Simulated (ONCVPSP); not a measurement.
## Building the ONCV potential for Ca (PBE, non-relativistic).

ONCVPSP 4.0.1 was run on this input:

```
# ATOM AND REFERENCE CONFIGURATION
# atsym  z   nc   nv     iexc    psfile
  Ca 20.00    3    4        4      upf
#
#   n    l    f
    1    0    2.00
    2    0    2.00
    2    1    6.00
    3    0    2.00
    3    1    6.00
    4    0    1.50
    4    1    0.50
#
# PSEUDOPOTENTIAL AND OPTIMIZATION
# lmax
    3
#
#   l,   rc,      ep,       ncon, nbas, qcut
    0    1.85    0.00    4    7    6.50
    1    2.15    0.00    3    7    5.80
    2    1.80    0.21    4    7    5.10
    3    2.20    0.02    5    8    5.70
#
# LOCAL POTENTIAL
# lloc, lpopt,  rc(5),   dvloc0
    4    5    1.40    2.00
#
# VANDERBILT-KLEINMAN-BYLANDER PROJECTORs
# l, nproj, debl
    0    2    1.90
    1    2    0.60
    2    2    2.60
    3    2    2.20
#
# MODEL CORE CHARGE
# icmod, fcfact, rcfact
    0    0.00    0.00
#
# LOG DERIVATIVE ANALYSIS
# epsh1, epsh2, depsh
   -3.00    5.00    0.02
#
# OUTPUT GRID
# rlmax, drl
    6.00    0.01
#
# TEST CONFIGURATIONS
# ncnf
    4
# nvcnf
#   n    l    f
    4
    3    0    2.00
    3    1    6.00
    4    0    2.00
    4    1    0.00
#
    4
    3    0    2.00
    3    1    6.00
    4    0    1.00
    4    1    0.00
#
    4
    3    0    2.00
    3    1    6.00
    4    0    0.00
    4    1    0.00
#
    4
    3    0    2.00
    3    1    5.00
    4    0    2.00
    4    1    0.00
#
```

Command:

```bash
oncvpspnr.x < Ca.dat > Ca.out
```

The program printed (shortened: citation, most of the input echo, consistency checks and plot data are left out):

```
ONCVPSP  (Optimized Norm-Conservinng Vanderbilt PSeudopotential)
scalar-relativistic version 4.0.1

#   n    l    f        energy (Ha)
    1    0    2.00    -1.4437500E+02
    2    0    2.00    -1.5117417E+01
    2    1    6.00    -1.2316672E+01
    3    0    2.00    -1.7407976E+00
    3    1    6.00    -1.0559423E+00
    4    0    1.50    -1.5022919E-01
    4    1    0.50    -6.2357441E-02

Reference configufation results
  iterations    20
  all-electron total energy (Ha)   -6.77304975D+02

Begin loop to  construct optimized pseudo wave functions
and semi-local pseudopoentials for all angular momenta

Calculating optimized projector #   1

 for l=   0

    Fraction of norm inside rc  0.929508
    Optimizing pswf for qcut=   6.49 a_B^-1,  ecut=  21.07 Ha
    Residual kinetic energy error=  2.22D-06 Ha

    Energy error per electron        Cutoff
         Ha          eV             Ha
         0.01000     0.27211        8.81
         0.00100     0.02721       13.74
         0.00010     0.00272       16.93
         0.00001     0.00027       19.47

Calculating optimized projector #   2

 for l=   0

    Fraction of norm inside rc  0.041867
    Optimizing pswf for qcut=   6.49 a_B^-1,  ecut=  21.07 Ha
    Residual kinetic energy error=  3.01D-06 Ha

    Energy error per electron        Cutoff
         Ha          eV             Ha
         0.01000     0.27211        3.13
         0.00100     0.02721       11.22
         0.00010     0.00272       15.96
         0.00001     0.00027       19.40

Calculating optimized projector #   1

 for l=   1

    Fraction of norm inside rc  0.937875
    Optimizing pswf for qcut=   5.80 a_B^-1,  ecut=  16.84 Ha
    Residual kinetic energy error=  2.63D-06 Ha

    Energy error per electron        Cutoff
         Ha          eV             Ha
         0.01000     0.27211        9.38
         0.00100     0.02721       12.02
         0.00010     0.00272       13.99
         0.00001     0.00027       16.20

Calculating optimized projector #   2

 for l=   1

    Fraction of norm inside rc  0.028289
    Optimizing pswf for qcut=   5.80 a_B^-1,  ecut=  16.84 Ha
    Residual kinetic energy error=  8.66D-07 Ha

    Energy error per electron        Cutoff
         Ha          eV             Ha
         0.01000     0.27211        5.89
         0.00100     0.02721        9.34
         0.00010     0.00272       12.28
         0.00001     0.00027       14.60

WARNING wellstate: localized bound state found for n= 3 l= 2
WARNING this state with energy -0.09618044
WARNING will be used for the first projector

   Wellstate for l =  2  n =  5
     eigenvalue =   2.5038
     asymptotic potential =   3.0038
     half-point radius =  3.3192

Calculating optimized projector #   1

 for l=   2

    Fraction of norm inside rc  0.475700
    Optimizing pswf for qcut=   5.11 a_B^-1,  ecut=  13.05 Ha
    Residual kinetic energy error=  2.28D-02 Ha

    Energy error per electron        Cutoff
         Ha          eV             Ha
         0.01000     0.27211       16.99
         0.00100     0.02721       48.34
         0.00010     0.00272       57.26
         0.00001     0.00027       79.24

Calculating optimized projector #   2

 for l=   2

    Fraction of norm inside rc  0.168711
    Optimizing pswf for qcut=   5.11 a_B^-1,  ecut=  13.05 Ha
    Residual kinetic energy error=  1.65D-01 Ha

    Energy error per electron        Cutoff
         Ha          eV             Ha
         0.01000     0.27211       30.60
         0.00100     0.02721       62.70
         0.00010     0.00272       72.63
         0.00001     0.00027       83.61

   Wellstate for l =  3  n =  4
     eigenvalue =   0.0200
     asymptotic potential =   0.5200
     half-point radius =104.1638

   Wellstate for l =  3  n =  5
     eigenvalue =   2.2200
     asymptotic potential =   2.7200
     half-point radius =  3.5617

Calculating optimized projector #   1

 for l=   3

    Fraction of norm inside rc  0.000001
    Optimizing pswf for qcut=   5.70 a_B^-1,  ecut=  16.27 Ha
    Residual kinetic energy error=  3.91D-03 Ha

    Energy error per electron        Cutoff
         Ha          eV             Ha
         0.01000     0.27211        0.03

Calculating optimized projector #   2

 for l=   3

    Fraction of norm inside rc  0.362745
    Optimizing pswf for qcut=   5.70 a_B^-1,  ecut=  16.27 Ha
    Residual kinetic energy error=  4.03D-03 Ha

    Energy error per electron        Cutoff
         Ha          eV             Ha
         0.01000     0.27211       11.27
         0.00100     0.02721       25.64
         0.00010     0.00272       45.50
         0.00001     0.00027       52.96

Construct Vanderbilt / Kleinmman-Bylander projectors

B matrix Hermiticity error, ll=   0
   1   2    4.5319E-09

  Orthonormal projector coefficients  7.0847E+00  8.6011E-01

B matrix Hermiticity error, ll=   1
   1   2    1.9069E-09

  Orthonormal projector coefficients -6.4235E-01 -2.1330E-01

B matrix Hermiticity error, ll=   2
   1   2    1.3142E-08

  Orthonormal projector coefficients -5.8240E+00 -2.7071E+00

B matrix Hermiticity error, ll=   3
   1   2   -6.2894E-12

  Orthonormal projector coefficients -1.6790E+01 -7.6668E-01

Pseudoatom total energy  -36.545698

Diagnostic tests using Vanderbilt-Kleinman-Bylander pseudopotentials
  1 or more projectors used as specified by nproj input data

   l    rcore       rmatch      e in        delta e   norm test  slope test

   0   1.8584627   1.9148897  -1.7407976   0.0000001   1.0000001   1.0000002
   0   1.8584627   1.9148897  -0.1502292   0.0000000   1.0000000   1.0000000

   1   2.1582581   2.2237875  -1.0559423  -0.0000074   0.9999851   0.9999800
   1   2.1582581   2.2237875  -0.0623574   0.0000001   1.0000027   1.0000001

   2   1.8036985   1.8584627  -0.0961804  -0.0000000   0.9999999   0.9999996
   2   1.8036985   1.8584627   2.5038196  -0.0000001   1.0000001   1.0000001

   3   2.2105243   2.2776406   0.0200000  -0.0000000   1.0000001   1.0000001
   3   2.2105243   2.2776406   2.2200000   0.0000000   1.0000000   1.0000000

 Testing for bound ghosts
   n   l    E NL Schr. Eq   E Basis Diag.   E Cutoff

   1   0       -1.740797       -1.740794     54.96
   2   0       -0.150229       -0.079130     54.96

   2   1       -1.055950       -1.055933     48.08
   3   1       -0.062357        0.008372     48.08

   3   2       -0.096180       -0.082550     79.13

 Testing for highly-localized positive-energy ghosts
       l    <radius>/rc     E Basis Diag.   E Cutoff

       0        0.821102       12.353460     54.96  WARNING - GHOST(+)

Test configuration 0

   n   l     f        eae           eps        diff
   1   0  2.0000 -144.37500333
   2   0  2.0000  -15.11741712
   2   1  6.0000  -12.31667226
   3   0  2.0000   -1.74079760   -1.74079748    1.16D-07
   3   1  6.0000   -1.05594231   -1.05594975   -7.43D-06
   4   0  1.5000   -0.15022919   -0.15022919    0.00D+00
   4   1  0.5000   -0.06235744   -0.06235736    7.77D-08

    Total energies and differences
      AE_ref= -6.77304975D+02  AE_tst= -6.77304975D+02  dif=  0.00D+00
      PS_ref= -3.65456981D+01  PS_tst= -3.65456981D+01  dif=  3.32D-10
      PSP excitation error= -3.32D-10

Test configuration 1

   n   l     f        eae           eps        diff
   1   0  2.0000 -144.34929087
   2   0  2.0000  -15.09174202
   2   1  6.0000  -12.29102490
   3   0  2.0000   -1.71568501   -1.71557466    1.10D-04
   3   1  6.0000   -1.03114964   -1.03107823    7.14D-05
   4   0  2.0000   -0.13793092   -0.13792682    4.09D-06

    Total energies and differences
      AE_ref= -6.77304975D+02  AE_tst= -6.77348386D+02  dif= -4.34D-02
      PS_ref= -3.65456981D+01  PS_tst= -3.65891089D+01  dif= -4.34D-02
      PSP excitation error= -9.02D-07

Test configuration 2

   n   l     f        eae           eps        diff
   1   0  2.0000 -144.60709047
   2   0  2.0000  -15.34826921
   2   1  6.0000  -12.54766606
   3   0  2.0000   -1.96835116   -1.96849249   -1.41D-04
   3   1  6.0000   -1.28284190   -1.28281742    2.45D-05
   4   0  1.0000   -0.32821920   -0.32823143   -1.22D-05

    Total energies and differences
      AE_ref= -6.77304975D+02  AE_tst= -6.77117362D+02  dif=  1.88D-01
      PS_ref= -3.65456981D+01  PS_tst= -3.63580840D+01  dif=  1.88D-01
      PSP excitation error= -1.36D-06

Test configuration 3

   n   l     f        eae           eps        diff
   1   0  2.0000 -144.91887613
   2   0  2.0000  -15.65771253
   2   1  6.0000  -12.85730678
   3   0  2.0000   -2.27012263   -2.27077886   -6.56D-04
   3   1  6.0000   -1.58232749   -1.58247498   -1.47D-04

    Total energies and differences
      AE_ref= -6.77304975D+02  AE_tst= -6.76684732D+02  dif=  6.20D-01
      PS_ref= -3.65456981D+01  PS_tst= -3.59254068D+01  dif=  6.20D-01
      PSP excitation error= -4.88D-05

Test configuration 4

   n   l     f        eae           eps        diff
   1   0  2.0000 -144.99657476
   2   0  2.0000  -15.71051440
   2   1  6.0000  -12.91361117
   3   0  2.0000   -2.23386681   -2.23440332   -5.37D-04
   3   1  5.0000   -1.53329875   -1.52860976    4.69D-03
   4   0  2.0000   -0.39841431   -0.39839867    1.56D-05

    Total energies and differences
      AE_ref= -6.77304975D+02  AE_tst= -6.76072518D+02  dif=  1.23D+00
      PS_ref= -3.65456981D+01  PS_tst= -3.53154283D+01  dif=  1.23D+00
      PSP excitation error=  2.19D-03
```

oncvpspnr.x prints “scalar-relativistic version” in its banner although the run is non-relativistic.

The run took about 5.2 s on one core of a shared server CPU.
